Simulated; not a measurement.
Reactions of `O[CH2][GaH][OH]`.

Computed with an electronic-structure code on PBE0-D4/def2-TZVP structures; ΔE is electronic, products minus reactants. CBS: MP2 limit from def2 TZ/QZ plus the TZ coupled-cluster correction, frozen cores. This one scheme is used for every species. For Br, Ga, Se outer-core shells are correlated without core-valence functions, which leaves a few kJ/mol of doubt a bond. Scalar relativity is left out up to krypton. Each species was taken in one conformer, which may not be the lowest.

Task: Order these by ΔE at CCSD(T)/CBS, lowest first. (An estimate is asked.)
A. `O[CH2][GaH][OH]` + `CCCCO` → `CCCC(O)CO` + `[OH][GaH2]`
B. `O[CH2][GaH][OH]` + `C=S` → `[OH][GaH][CH]=S` + CH₃OH
C. `O[CH2][GaH][OH]` + silanol → `[OH][GaH][O][SiH3]` + CH₃OH
D. `O[CH2][GaH][OH]` + H₂Se → `[OH][GaH][SeH]` + CH₃OH
E. `O[CH2][GaH][OH]` + H₂S → `[OH][GaH][SH]` + CH₃OH
F. `O[CH2][GaH][OH]` + H₂ → `O[CH2][GaH2]` + H₂O
G. `O[CH2][GaH][OH]` + silanol → `OCO[SiH3]` + `[OH][GaH2]`
H. `O[CH2][GaH][OH]` + HBr → `O[CH2][GaH][Br]` + H₂O

Result: D (-32.2 kcal/mol), E (-29.0 kcal/mol), C (-26.1 kcal/mol), H (-19.5 kcal/mol), B (-6.1 kcal/mol), A (-3.5 kcal/mol), G (+7.3 kcal/mol), F (+13.5 kcal/mol).

Largest T1 diagnostic: 0.016, for `C=S`.

Wall times of runs on species here: PBE0-D4/def2-TZVP vibrational analysis (18 runs), 0.15 s to 3.7 min each. They ran on 2 to 4 threads of various AMD EPYC, Arm Neoverse and Intel Xeon processors (where recorded). Some shared hosts; development build.
